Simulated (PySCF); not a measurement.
# Bonding in Al(SMe2)F3

Al(SMe2)F3, C2H6AlF3S.
Geometry (PBE0-D3(BJ)/def2-SVP, Å), atoms numbered from 1 in this order:
```
atom  x, y, z in Å
Al1    0.4643    0.7045   -1.6924
S2     0.4340    0.6505    0.7026
C3     0.9827   -1.0661    0.8659
C4    -1.3612    0.4679    0.8451
H5     0.4658   -1.6818    0.1177
H6     0.7957   -1.4178    1.8889
H7     2.0623   -1.0668    0.6636
H8    -1.7091   -0.2651    0.1046
H9    -1.6220    0.1681    1.8685
H10   -1.7910    1.4534    0.6217
F11    2.0882    0.6530   -2.0489
F12   -0.4093    2.0855   -2.0093
F13   -0.3698   -0.7376   -1.9056
```

Bond orders from the PBE0/pcSseg-1 (pcSseg-2 on Al) density (PySCF). Geometry: PBE0-D3(BJ)/def2-SVP; no solvent, vibrations or thermal averaging.

(1) Give the Mayer order of every bond between heavy atoms, beside its length.

## Answers

(1) 
```tsv
bond	length (Å)	Mayer order
Al1–S2	2.396	0.446
Al1–F11	1.663	0.901
Al1–F12	1.665	0.892
Al1–F13	1.680	0.816
S2–C3	1.810	0.956
S2–C4	1.810	0.956
```

By pair of heavy elements: Al–F: lowest Al1–F13 (0.816, 1.680 Å), highest Al1–F11 (0.901, 1.663 Å). C–S: all 2 within 0.02 of one another (0.956 to 0.956).

Question: And the bonds to hydrogen?

Answer: C–H: 0.93 to 0.95 (6 bonds).

Question: Sum the orders of all bonds at each heavy atom with more than one neighbour.

Answer: Al1 3.055, S2 2.358, C3 3.772, C4 3.773. Orders between atoms that aren't bonded are not in these sums.

For a closed shell the Mayer order of atoms A and B is Σ (PS)μν (PS)νμ over the basis functions μ on A and ν on B, with P the density and S the overlap matrix.

The PBE0/pcSseg-1 Al:pcSseg-2 NMR shielding run behind this (13 atoms in its input) needed 43 s of wall time on one thread of Intel Xeon at 2.7 GHz, with a peak memory of 1.1 GiB. The host was shared, so the time is rough.
